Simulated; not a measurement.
Q: Mc0.75+, 114.25 electrons, occupied as [Rn] 5f14 6d(up 5, down 4.25) 7s2 7p3 (fractional occupations, a model configuration). Calculated with a radial shooting solver on a logarithmic mesh with Libxc functionals: scalar-relativistic Kohn-Sham, BLYP, spin-polarised, spherical densities, finite nucleus; open shells are filled with parallel spins first (spin-orbit coupling, left out, can overturn this in heavy ions); Fermi nuclear charge, rms radius 6.1 fm (estimated from 0.836 A^(1/3) + 0.57 fm). Some entries of the table are withheld. Estimate them.

orbital,occ.,eigenvalue (eV),<1/r> (bohr^-1)
1s up,1,-206876.3,201.2
1s down,1,-206876.2,201.2
2s up,1,-42706.79,47.48
2s down,1,-42706.74,47.48
2p up,3,-31431.34,32.57
2p down,3,-31431.29,32.57
3s up,1,-11533.34,16.76
3s down,1,-11533.31,16.76
3p up,3,-8537.534,12.76
3p down,3,-8537.499,12.76
3d up,5,-6821.294,11.41
3d down,5,-6821.249,11.41
4s up,1,-3350.282,7.304
4s down,1,-3350.223,7.304
4p up,3,-2382.359,5.822
4p down,3,-2382.304,5.822
4d up,5,-1730.379,5.189
4d down,5,-1730.318,5.189
4f up,7,-1138.998,4.818
4f down,7,-1138.939,4.818
5s up,1,-903.1287,3.471
5s down,1,-903.0047,3.471
5p up,3,-578.5698,2.797
5p down,3,-578.4584,2.797
5d up,5,-338.5273,2.394
5d down,5,-338.4072,2.394
6s up,1,-185.3728,1.606
6s down,1,-185.0225,1.607
5f up,7,-120.7241,1.973
5f down,7,-120.5459,1.974
6p up,3,-94.5883,1.233
6p down,3,-94.0701,1.234
6d up,5,-29.9059,0.8918
6d down,4.25,-29.1033,0.8977
7s up,1,-25.8642,(1)
7s down,1,-24.5886,(2)
7p up,3,-10.2732,0.4253
7p down,0,-8.8364,0.4180

A: 
(1) 7s up <1/r> (bohr^-1): 0.6398
(2) 7s down <1/r> (bohr^-1): 0.6459

Timing: the calculation behind this needed 0.36 s (wall time) on one thread (processor not recorded).
